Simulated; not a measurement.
`[CH3][Zn][TeH]` + NH₃ → `[CH3][Zn][NH2]` + H₂Te  (ligand exchange at a Zn–Te bond)

Program: an electronic-structure code. Geometries: PBE0-D4/def2-TZVP. ΔE: electronic, gas phase. CCSD(T)/CBS adds triple-zeta CCSD(T) − MP2 to the extrapolated MP2 energy (def2 sets, frozen cores). This one scheme is used for every species. DFT in def2-TZVPP. Elements past krypton have def2 core potentials. For Te outer-core shells are correlated without core-valence functions, which leaves a few kJ/mol of doubt a bond. Scalar relativity is left out up to krypton. Each species was taken in one conformer, which may not be the lowest.

Is it downhill or uphill in electronic energy at CCSD(T)/CBS, and by how much? (Estimate.)

The program gave: Uphill: ΔE = +1.17 eV.

What do these levels give: LDA (SPW92), PBE-D4, BLYP-D4, r2SCAN, r2SCAN0, RPA@PBE/def2-TZVPP? (Estimate.)

The program gave: LDA (SPW92) 1.01, PBE-D4 1.11, BLYP-D4 1.05, r2SCAN 1.12, r2SCAN0 1.20, RPA@PBE/def2-TZVPP 0.96 eV.

Largest T1 diagnostic among the species: 0.014.

From r2SCAN to r2SCAN0 (25 % exact exchange), in def2-TZVPP and without D4, ΔE moves by +0.08 eV. At CCSD(T), def2-SVP lies +0.05 eV from the extrapolated value and def2-TZVPP −0.10 eV. In def2-TZVPP, CCSD(T) changes the Hartree–Fock value by −0.25 eV (the triples alone add −0.02 eV) and MP2 by −0.22 eV.

Wall-clock times of runs on species here (3 to 8 atoms): CCSD(T)/def2-SVP single point (2 runs), 0.25 to 0.51 s each on 2 threads; PBE0-D4/def2-TZVP vibrational analysis (4 runs), 1.5 to 60 s each on 2 to 4 threads. They ran on AMD EPYC 7R13 or Arm Neoverse V2 (where recorded). Some hosts were shared with other jobs. The program was a development build.
